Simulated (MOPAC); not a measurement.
MOPAC input (MNDO):

```
MNDO PRECISE GNORM=0.05 LET XYZ GEO-OK AUX(PRECISION=9) THREADS=1
H3FO

F     0.49065300 1    0.33242800 1   -1.27118100 1
H     0.09685300 1    0.12889200 1   -0.43710100 1
O    -0.50155700 1   -0.26962000 1    1.09288300 1
H    -0.39575300 1   -1.19933900 1    1.32351200 1
H    -0.10452400 1    0.23555300 1    1.81116200 1
```

From the output:

```
                                                       MOPAC v23.2.5 Linux

          FINAL HEAT OF FORMATION =       -122.07618 KCAL/MOL =    -510.76675 KJ/MOL

          COSMO AREA              =         79.21 SQUARE ANGSTROMS
          COSMO VOLUME            =         50.82 CUBIC ANGSTROMS

          GRADIENT NORM           =          0.02894          =       0.01294 PER ATOM
          IONIZATION POTENTIAL    =         12.584547 EV
          HOMO LUMO ENERGIES (EV) =        -12.585  5.113
          NO. OF FILLED LEVELS    =          8
          MOLECULAR WEIGHT        =         38.0215         POINT GROUP:  C2v

          MOLECULAR DIMENSIONS (Angstroms)

            Atom       Atom       Distance
            H     5    F     1     4.57627
            H     4    F     1     1.49365
            H     5    H     2     0.00900

          SCF CALCULATIONS        =         69

   ATOM   CHEMICAL          X               Y               Z
  NUMBER   SYMBOL      (ANGSTROMS)     (ANGSTROMS)     (ANGSTROMS)

     1       F          0.69241206  *   0.51929829  *  -1.94458401  *
     2       H          0.39891326  *   0.28506360  *  -1.06470976  *
     3       O         -0.55376164  *  -0.45557029  *   1.67350083  *
     4       H         -0.87278633  *  -1.30037893  *   1.94561797  *
     5       H         -0.59751332  *   0.10997186  *   2.42700301  *

                             CARTESIAN COORDINATES

   1    F        0.692412056     0.519298293    -1.944584013
   2    H        0.398913261     0.285063602    -1.064709760
   3    O       -0.553761642    -0.455570293     1.673500829
   4    H       -0.872786331    -1.300378932     1.945617972
   5    H       -0.597513323     0.109971862     2.427003015

           Empirical Formula: H3 O F  =     5 atoms

      MOLECULAR POINT GROUP   :   C2v

                  EIGENVALUES
 -42.77185 -40.40256 -19.47534 -17.40374 -14.89021 -14.46873 -14.46832 -12.58455
   5.11311   5.73905   6.38953

              NET ATOMIC CHARGES AND DIPOLE CONTRIBUTIONS

  ATOM NO.   TYPE          CHARGE      No. of ELECS.   s-Pop       p-Pop
    1          F          -0.295224        7.2952     1.88674     5.40848
    2          H           0.295178        0.7048     0.70482
    3          O          -0.337616        6.3376     1.81160     4.52601
    4          H           0.168833        0.8312     0.83117
    5          H           0.168829        0.8312     0.83117
 DIPOLE           X         Y         Z       TOTAL
 POINT-CHG.    -0.711    -0.559     2.080     2.268
 HYBRID        -0.496    -0.387     1.436     1.568
 SUM           -1.206    -0.946     3.516     3.836

          ATOMIC ORBITAL ELECTRON POPULATIONS

     Atom    s        px        py        pz
    1  F   1.88674   1.94432   1.96454   1.49963
    2  H   0.70482
    3  O   1.81160   1.90969   1.19335   1.42298
    4  H   0.83117
    5  H   0.83117

 **********************
 *                    *
 * JOB ENDED NORMALLY *
 *                    *
 **********************

 == MOPAC DONE ==
```

The geometry given is a B3LYP-D3(BJ)/def2-TZVP minimum.
